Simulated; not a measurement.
Reactions of C$_{2}$H$_{5}$AlF$_{2}$O, SMILES `CC[O][Al]([F])[F]`.

Isolated molecules relaxed with PBE0-D4/def2-TZVP; ΔE leaves out vibrations. CCSD(T)/CBS is the MP2 limit (def2-TZVPP, def2-QZVPP) plus CCSD(T) − MP2 in def2-TZVPP, frozen cores. This one scheme is used for every species, atoms too. DFT in def2-TZVPP. Open shells (•) are unrestricted, without spin–orbit coupling. Spin–orbit coupling would lower the free atoms: a little for Al, C, F, O. def2 core potentials past Kr. For Sn outer-core shells are correlated without core-valence functions, so the limit isn't a true one: a few kJ/mol of doubt a bond, and 10 to 20 or more in all where bonds break to atoms. One conformer a species, not always the lowest.

```csv
reaction,ωB97X-V (kJ/mol),CCSD(T)/CBS(def2) (kJ/mol)
`CC[O][Al]([F])[F]` + CH₃OH → `CCCO` + `[OH][Al]([F])[F]`,-55,-62
`CC[O][Al]([F])[F]` → `C[O][Al]([F])[F]` + `[CH2]` (triplet),460,449
`CC[O][Al]([F])[F]` + NH₃ → `[NH2][Al]([F])[F]` + `CCO`,36,37
`CC[O][Al]([F])[F]` → `[OH][Al]([F])[F]` + `C=C`,77,57
`CC[O][Al]([F])[F]` + `[F][SnH3]` → `[F][Al]([F])[F]` + `CC[O][SnH3]`,1,-11
`CC[O][Al]([F])[F]` → `[F][Al][F]`• + `CC[O]`•,483,502
`CC[O][Al]([F])[F]` → Al• + 2 C• + 2 F• + 5 H• + O•,4531,4551
`CC[O][Al]([F])[F]` + H₂O → `[OH][Al]([F])[F]` + `CCO`,-3,-1
```

Largest T1 diagnostic: 0.018, for Al•.

Wall-clock times of runs on species here (3 to 12 atoms): PBE0-D4/def2-TZVPP single point (16 runs), 0.2 to 12 s each; PBE0-D4/def2-TZVP vibrational analysis (15 runs), 0.8 s to 2.9 min each. They ran on 2 to 4 threads of various AMD EPYC and Arm Neoverse processors (where recorded). Some hosts were shared with other jobs. The program was a development build.
